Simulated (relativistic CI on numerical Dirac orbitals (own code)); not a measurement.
## Energy levels of Mc XL

These numbers are calculated, not measured: Dirac-Coulomb-Breit CI, KLI orbitals optimised for each configuration, model QED (radiative potential, 1s self-energy scaled to tabulated hydrogen-like ionisation energies up to Z = 110 and extrapolated), unscaled Slater integrals (own radial code, finite nucleus).

Configurations in the expansion (outside the closed core [Kr] 4d10 4f14): 5s²5p⁶5d⁸, 5s²5p⁶5d⁷5f, 5s²5p⁵5d⁹, 5s²5p⁶5d⁷5g, 5s²5p⁶5d⁷6s, 5s²5p⁵5d⁸5f, 5s5p⁶5d⁹, 5s²5p⁶5d⁶5f6s, 5s²5p⁶5d⁷6p, 5s²5p⁵5d⁸5g, 5s5p⁶5d⁸5f, 5s²5p⁶5d⁶6s6p, 5s²5p⁶5d⁷6d, 5s²5p⁵5d⁸6s, 5s²5p⁶5d⁶5g6p, 5s²5p⁶5d⁶6s², 5s²5p⁶5d⁵5f6s², 5s²5p⁶5d⁵5g6s², 5s²5p⁵5d⁶5f6s², 5p⁶5d¹⁰, 5p⁵5d¹⁰5f, 5p⁶5d⁹6s, 5p⁵5d¹⁰6s, 5p⁵5d⁹5f6s. Double excitations out of closed p, d and f shells are left out; levels of such configurations are missing from the list, as are those of other unlisted configurations, and high levels can miss mixing partners. These lack a partner that the ground configuration has and come out too high: 5s²5p⁵5d⁸5g.

The lowest level is 5s²5p⁶5d⁸ ³F4, with 83 % of that term; Hund's rules for 5s²5p⁶5d⁸ give ³F with J = 4, in agreement.

| No. | Configuration | Term | J | E (eV) | % | Landé g | jj configuration (%) |
| --- | --- | --- | --- | --- | --- | --- | --- |
| 1 | 5s²5p⁶5d⁸ | ³F | 4 | 0.000 | 83 | 1.205 | 5d5/2^4 (99) |
| 2 | 5s²5p⁶5d⁸ | ¹D | 2 | 3.046 | 48 | 1.187 | 5d5/2^4 (99) |
| 3 | 5s²5p⁶5d⁸ | ¹S | 0 | 10.893 | 53 |  | 5d5/2^4 (99) |
| 4 | 5s²5p⁶5d⁸ | ³F | 3 | 43.902 | 100 | 1.079 | 5d3/2^3 5d5/2^5 (100) |
| 5 | 5s²5p⁶5d⁸ | ³P | 2 | 47.143 | 50 | 1.153 | 5d3/2^3 5d5/2^5 (99) |
| 6 | 5s²5p⁶5d⁸ | ³P | 1 | 48.452 | 99 | 1.497 | 5d3/2^3 5d5/2^5 (99) |
| 7 | 5s²5p⁶5d⁸ | ¹G | 4 | 48.936 | 83 | 1.036 | 5d3/2^3 5d5/2^5 (99) |
| 8 | 5s²5p⁶5d⁸ | ³F | 2 | 90.465 | 63 | 0.813 | 5d3/2^2 5d5/2^6 (99) |
| 9 | 5s²5p⁶5d⁸ | ³P | 0 | 99.171 | 53 |  | 5d3/2^2 5d5/2^6 (99) |
| 10 | 5s²5p⁶5d⁷5f | ³G° | 4 | 214.900 | 28 | 1.127 | 5d5/2^3 5f5/2 (98) |
| 11 | 5s²5p⁶5d⁷5f | ³D° | 3 | 215.909 | 20 | 1.257 | 5d5/2^3 5f5/2 (88) |
| 12 | 5s²5p⁶5d⁷5f | ⁵G° | 5 | 216.178 | 27 | 1.163 | 5d5/2^3 5f5/2 (93) |
| 13 | 5s²5p⁶5d⁷5f | ³P° | 2 | 216.924 | 22 | 1.472 | 5d5/2^3 5f5/2 (93) |
| 14 | 5s²5p⁶5d⁷5f | ³F° | 2 | 217.721 | 38 | 0.987 | 5d5/2^3 5f5/2 (93) |
| 15 | 5s²5p⁶5d⁷5f | ³H° | 6 | 218.288 | 24 | 1.125 | 5d5/2^3 5f5/2 (95) |
| 16 | 5s²5p⁶5d⁷5f | ³I° | 7 | 218.753 | 32 | 1.089 | 5d5/2^3 5f5/2 (98) |
| 17 | 5s²5p⁶5d⁷5f | ³D° | 1 | 219.250 | 58 | 0.742 | 5d5/2^3 5f5/2 (95) |
| 18 | 5s²5p⁶5d⁷5f | ³G° | 4 | 220.497 | 30 | 1.052 | 5d5/2^3 5f5/2 (96) |
| 19 | 5s²5p⁶5d⁷5f | ³F° | 3 | 221.556 | 30 | 1.011 | 5d5/2^3 5f5/2 (95) |
| 20 | 5s²5p⁶5d⁷5f | ³P° | 0 | 223.275 | 61 |  | 5d5/2^3 5f5/2 (99) |
| 21 | 5s²5p⁵5d⁹ | ³F° | 4 | 223.414 | 80 | 1.231 | 5p3/2^3 5d5/2^5 (80) |
| 22 | 5s²5p⁵5d⁹ | ¹D° | 2 | 223.587 | 29 | 1.184 | 5p3/2^3 5d5/2^5 (58) |
| 23 | 5s²5p⁵5d⁹ | ³D° | 3 | 225.685 | 22 | 1.139 | 5d5/2^3 5f7/2 (39) |
| 24 | 5s²5p⁶5d⁷5f | ³F° | 3 | 225.874 | 31 | 1.089 | 5d5/2^3 5f5/2 (72) |
| 25 | 5s²5p⁶5d⁷5f | ³H° | 5 | 226.180 | 24 | 1.064 | 5d5/2^3 5f5/2 (90) |
| 26 | 5s²5p⁶5d⁷5f | ³P° | 1 | 226.611 | 33 | 1.015 | 5d5/2^3 5f5/2 (92) |
| 27 | 5s²5p⁶5d⁷5f | ³G° | 4 | 227.563 | 29 | 1.050 | 5d5/2^3 5f5/2 (92) |
| 28 | 5s²5p⁶5d⁷5f | ³H° | 6 | 227.637 | 45 | 1.168 | 5d5/2^3 5f7/2 (95) |
| 29 | 5s²5p⁶5d⁷5f | ³D° | 2 | 227.749 | 29 | 1.008 | 5d5/2^3 5f5/2 (94) |
| 30 | 5s²5p⁶5d⁷5f | ⁵I° | 8 | 228.228 | 53 | 1.179 | 5d5/2^3 5f7/2 (99) |
| 31 | 5s²5p⁶5d⁷5f | ³I° | 7 | 229.970 | 42 | 1.175 | 5d5/2^3 5f7/2 (98) |
| 32 | 5s²5p⁶5d⁷5f | ³D° | 2 | 230.403 | 34 | 1.145 | 5d5/2^3 5f7/2 (95) |
| 33 | 5s²5p⁶5d⁷5f | ³G° | 5 | 232.789 | 49 | 1.152 | 5d5/2^3 5f7/2 (90) |
| 34 | 5s²5p⁶5d⁷5f | ³F° | 4 | 235.085 | 36 | 1.138 | 5d5/2^3 5f7/2 (91) |
| 35 | 5s²5p⁵5d⁹ | ¹P° | 1 | 235.851 | 33 | 1.190 | 5p3/2^3 5d5/2^5 (60) |
| 36 | 5s²5p⁶5d⁷5f | ³H° | 6 | 236.730 | 51 | 1.176 | 5d5/2^3 5f7/2 (98) |
| 37 | 5s²5p⁶5d⁷5f | ³F° | 4 | 239.018 | 42 | 1.171 | 5d5/2^3 5f7/2 (93) |
| 38 | 5s²5p⁵5d⁹ | ³D° | 3 | 239.611 | 23 | 1.285 | 5d5/2^3 5f7/2 (39) |
| 39 | 5s²5p⁶5d⁷5f | ³P° | 2 | 239.978 | 29 | 1.181 | 5d5/2^3 5f7/2 (97) |
| 40 | 5s²5p⁶5d⁷5f | ³G° | 5 | 241.878 | 42 | 1.162 | 5d5/2^3 5f7/2 (97) |
| 41 | 5s²5p⁶5d⁷5f | ³F° | 4 | 242.122 | 19 | 1.180 | 5d5/2^3 5f7/2 (66) |
| 42 | 5s²5p⁶5d⁷5f | ³D° | 3 | 242.767 | 37 | 1.172 | 5d5/2^3 5f7/2 (96) |
| 43 | 5s²5p⁶5d⁷5f | ³H° | 5 | 242.825 | 22 | 1.123 | 5d5/2^3 5f7/2 (67) |
| 44 | 5s²5p⁶5d⁷5f | ³P° | 1 | 243.629 | 30 | 1.322 | 5d5/2^3 5f7/2 (61) |
| 45 | 5s²5p⁶5d⁷5f | ³D° | 2 | 244.084 | 30 | 1.119 | 5d5/2^3 5f7/2 (55) |

Energies count from the lowest computed level; ° marks odd parity. Filled j subshells are mostly left out of the jj labels.

The mean weight of the leading LS term, summed over parents, in these 45 levels is 42 %, and that of the leading jj configuration (from the same eigenvectors) 88 %, so jj coupling describes them better and the LS labels are nominal.

At this charge energies of transitions that change n are usually good to better than 1 %, and those within a shell (Δn = 0) to a few per cent. Terms inside the open d or f shell come out 10 to 20 % too wide with unscaled integrals.

LS names give the leading component of a level, which can be under half, so a name can repeat, a term be missing and a line seem to break the LS rules.

Timing: the calculation behind this needed 10 s of wall time on one thread of AMD EPYC 7R43 (Zen 3). The host was shared with other jobs.
